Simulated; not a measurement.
Computed with PBE0-D3(BJ)/def2-SVP // PBE-D3(BJ)/def2-SVP. Gas-phase values, no solvent. The LUMO lies above zero, so it is unbound: its energy and the gap depend on the basis, which has no diffuse functions.

Reference species: C10H16 rod of 1 cage `C1C2CC3CC1CC(C2)C3` (neutral, multiplicity 1).

```
Property          Value
-------------  --------
dipole moment    0.00 D
LUMO            1.26 eV
HOMO–LUMO gap   9.07 eV
HOMO           -7.81 eV
```

After one change: the dipole moment hardly moves; the LUMO goes up by 0.09 eV; the HOMO–LUMO gap falls; the HOMO goes up by 1.04 eV.

Question: Which change was made? The new species is one of these.
A) C30H36 rod of 6 cages `C1C2CC3C4CC56CC78CC9CC%10C%11CC%12%13CC(C2)(C(C14)C5C%12C%107)C3C6C%13C8C%11C9`
B) C14H20 rod of 2 cages `C1C2CC3C4CC5CC(C14)C(C2)C3C5`
C) C22H28 rod of 4 cages `C1C2CC3C4CC56CC7CC8C9CC(C2)(C(C14)C85)C3C6C9C7`
D) C18H24 rod of 3 cages `C1C2C3CC4CC2C2C5CC6CC(C15)C3C2(C4)C6`

Answer: A, C30H36 rod of 6 cages `C1C2CC3C4CC56CC78CC9CC%10C%11CC%12%13CC(C2)(C(C14)C5C%12C%107)C3C6C%13C8C%11C9`
